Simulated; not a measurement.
Start from `CC1=C(F)[SiH]1F` and change one atom or group to get `OC1=C(F)[SiH]1F`.

PBE0-D4/def2-TZVP geometries, multiplicity 1. Each molecule was computed in one conformer, which needn't be the lowest.

```tsv
property	`CC1=C(F)[SiH]1F`
LUMO energy (PBE0/def2-TZVPP) / eV	0.01
HOMO–LUMO gap (PBE0/def2-TZVPP) / eV	8.15
HOMO–LUMO gap (PBE/def2-TZVPP) / eV	5.85
HOMO energy (B3LYP/def2-TZVPP) / eV	-7.89
HOMO energy (PBE/def2-TZVPP) / eV	-6.84
LUMO energy (ωB97M-V/def2-TZVPP) / eV	1.90
```

Q: What does the change do to each property? (Estimate.)

A: the program gave:
| property | `OC1=C(F)[SiH]1F` | shift |
| --- | --- | --- |
| LUMO energy (PBE0/def2-TZVPP) / eV | -0.03 | -0.04 |
| HOMO–LUMO gap (PBE0/def2-TZVPP) / eV | 7.60 | -0.55 |
| HOMO–LUMO gap (PBE/def2-TZVPP) / eV | 5.45 | -0.40 |
| HOMO energy (B3LYP/def2-TZVPP) / eV | -7.38 | 0.51 |
| HOMO energy (PBE/def2-TZVPP) / eV | -6.36 | 0.48 |
| LUMO energy (ωB97M-V/def2-TZVPP) / eV | 1.57 | -0.33 |

B3LYP here is the variant with VWN-RPA as its local correlation; programs differ in this.

Positive LUMOs are unbound, so they and the gaps depend on the basis.

Wall times of runs on species here (8 to 10 atoms): PBE0-D4/def2-TZVPP single point (2 runs), 1.9 to 2.6 s each; PBE0-D4/def2-TZVP vibrational analysis, 1.8 min. They ran on 4 threads of Arm Neoverse V1 or Intel Xeon Platinum 8375C. The hosts were shared, so the times are rough. The program was a development build.
